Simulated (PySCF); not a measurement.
**29Si chemical shifts**

Level of theory: PBE0/pcSseg-1 with gauge-including orbitals, GFN2-xTB geometry, in PySCF (non-relativistic, equivalent nuclei averaged, one conformer, isolated molecule).

Shieldings were converted by a linear fit to measured shifts: 29Si: δ = 279.94 − 0.822σ (rms 8.9 ppm, 72 shifts, 25.8 ppm with the 6 outliers that the fit left out vs TMS, solution or neat liquid). Occasional misses reach two or three times the rms, and more in compound classes unlike the fitted ones.

Q: Give the 29Si shifts of `CC[C@@H](Cl)[SiH2][Si@H](Cl)OC`, `C=C[C@@H]([SiH2]C#N)[C@H](F)[SiH3]`, `C#C[Si@@H](N[SiH3])C1(F)CC1`, `N#C[C@@]1([SiH2]F)CCC[SiH2]1`, `C[C@@H](Cl)C[SiH2][SiH2]CF`, `C#C[C@@H](C[SiH3])CC(F)(F)F`, `C[C@H]([SiH3])[SiH2]/C(C#N)=C\F`, `C[SiH2][C@@H]([SiH3])/C(C#N)=C\F`.

A: 
```csv
compound,environment,δ (ppm)
[CH3:1][CH2:2][C@@H:3]([Cl:4])[SiH2:5][Si@H:6]([Cl:7])[O:8][CH3:9],"Si6: silicon bonded to Cl, O, Si, H",-5.5
[CH3:1][CH2:2][C@@H:3]([Cl:4])[SiH2:5][Si@H:6]([Cl:7])[O:8][CH3:9],"Si5: silicon bonded to C, Si, 2 H",-54.2
[CH2:1]=[CH:2][C@@H:3]([SiH2:4][C:5]#[N:6])[C@H:7]([F:8])[SiH3:9],"Si9: silicon bonded to C, 3 H",-66.0
[CH2:1]=[CH:2][C@@H:3]([SiH2:4][C:5]#[N:6])[C@H:7]([F:8])[SiH3:9],"Si4: silicon bonded to 2 C, 2 H",-66.1
[CH:1]#[C:2][Si@@H:3]([NH:4][SiH3:5])[C:6]1([F:7])[CH2:8][CH2:9]1,"Si3: silicon bonded to 2 C, N, H",-39.2
[CH:1]#[C:2][Si@@H:3]([NH:4][SiH3:5])[C:6]1([F:7])[CH2:8][CH2:9]1,"Si5: silicon bonded to N, 3 H",-53.3
[N:1]#[C:2][C@@:3]1([SiH2:4][F:5])[CH2:6][CH2:7][CH2:8][SiH2:9]1,"Si4: silicon bonded to C, F, 2 H",-7.9
[N:1]#[C:2][C@@:3]1([SiH2:4][F:5])[CH2:6][CH2:7][CH2:8][SiH2:9]1,"Si9: silicon bonded to 2 C, 2 H, in a 5-membered ring",-19.3
[CH3:1][C@@H:2]([Cl:3])[CH2:4][SiH2:5][SiH2:6][CH2:7][F:8],"Si6: silicon bonded to C, Si, 2 H",-70.5
[CH3:1][C@@H:2]([Cl:3])[CH2:4][SiH2:5][SiH2:6][CH2:7][F:8],"Si5: silicon bonded to C, Si, 2 H",-71.3
C#C[C@@H](C[SiH3])CC(F)(F)F,"silicon bonded to C, 3 H",-66.7
[CH3:1][C@H:2]([SiH3:3])[SiH2:4]/[C:5]([C:6]#[N:7])=[CH:8]\[F:9],"Si4: silicon bonded to 2 C, 2 H",-40.7
[CH3:1][C@H:2]([SiH3:3])[SiH2:4]/[C:5]([C:6]#[N:7])=[CH:8]\[F:9],"Si3: silicon bonded to C, 3 H",-59.4
[CH3:1][SiH2:2][C@@H:3]([SiH3:4])/[C:5]([C:6]#[N:7])=[CH:8]\[F:9],"Si2: silicon bonded to 2 C, 2 H",-33.4
[CH3:1][SiH2:2][C@@H:3]([SiH3:4])/[C:5]([C:6]#[N:7])=[CH:8]\[F:9],"Si4: silicon bonded to C, 3 H",-64.1
```

Run times: 8 timed runs behind this (PBE0/pcSseg-1 NMR shielding; inputs of 19 to 21 atoms) took 28 to 81 s of wall time each (median 67 s), on one thread of various AMD EPYC and Arm Neoverse processors. The hosts were shared, so the times are rough.
